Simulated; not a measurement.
Results of a calculation; reference values are marked as such.
The radon ion Rn24+, 62 electrons, occupied as [Kr] 4d10 4f14 5s2 (the NIST ground configuration).

Code: a radial shooting solver on a logarithmic mesh with Libxc functionals. Model: scalar-relativistic Kohn-Sham, PBEsol, spin-polarised, spherical densities, finite nucleus; Fermi nuclear charge, rms radius 5.6915 fm.

Energy parts (Ry):
part                        energy
total                  -46616.7222
kinetic                 53470.9300
electron-nucleus      -114113.0991
Hartree                 14806.2827
exchange-correlation     -780.8358

Orbitals (lengths in bohr, moments of r in powers of bohr; r(max) is where P^2 peaks):
orbital	occ.	eigenvalue (Ry)	r(max)
1s	2	-7287.355	0.009131
2s	2	-1364.352	0.05343
2p	6	-1164.592	0.04490
3s	2	-367.8503	0.1507
3p	6	-311.3008	0.1518
3d	10	-257.0951	0.1237
4s	2	-120.3154	0.3365
4p	6	-101.6408	0.3562
4d	10	-81.12543	0.3595
4f	14	-58.76974	0.3155
5s	2	-54.07208	0.6854

The highest occupied level is 5s at -735.69 eV. The density falls to 0.001 e/bohr^3 at r = 1.47 bohr. For comparison, the ionisation energy in NIST's Atomic Spectra Database is 760 eV (theoretical). In exact Kohn-Sham theory the highest level is minus the ionisation energy, but local and semilocal functionals leave it too shallow, through self-interaction and a potential that decays too fast; potentials with the right tail come closer. The electron density at the nucleus is 4.09e+06 e/bohr^3 (large components only).

Beside tabulated values, note that scalar-relativistic runs lack spin-orbit coupling.

Time and hardware: the calculation behind this took 0.21 s (wall time) on one thread (processor not recorded).
